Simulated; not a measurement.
`NC[SiH2][SiH2]Cl` + `CCS` → `CCS[SiH2]Cl` + `NC[SiH3]`  (cleavage of the Si–Si bond)

Program: an electronic-structure code. Geometries: PBE0-D4/def2-TZVP. ΔE: electronic, gas phase. CCSD(T)/CBS is the MP2 limit (def2-TZVPP, def2-QZVPP) plus CCSD(T) − MP2 in def2-TZVPP, frozen cores. Functionals use def2-TZVPP. Each species was taken in one conformer, which may not be the lowest.

```
    level  ΔE (kJ/mol)
   PBE-D4        -55.8
r2SCAN-D4        -63.3
```

Problem. What does CCSD(T)/CBS give? (Estimate.)

Solution. The calculation gave: -64.9 kJ/mol. The listed levels differ from it by 9.1, 1.6 kJ/mol.

Largest T1 diagnostic among the species: 0.010.

The D4 term adds −4.2 kJ/mol with B3LYP and −2.1 kJ/mol with PBE0; it sums over pairs of atoms, weighted by their polarisabilities, and B3LYP, whose exchange is more repulsive, gets the larger term.

B3LYP here is the variant with VWN-RPA as its local correlation; programs differ in this.

CCSD(T)/CBS has its own doubt, a few kJ/mol and more with outer-core shells, so smaller differences from it don't rank the levels.

Wall-clock times of runs on species here (9 to 13 atoms): PBE-D4/def2-TZVPP single point (4 runs), 1.7 to 3.1 s each; CCSD(T)/def2-TZVPP single point (4 runs), 15 s to 4.1 min each. They ran on 2 to 4 threads of various Arm Neoverse and Intel Xeon processors. The hosts were shared, so the times are rough. The program was a development build.
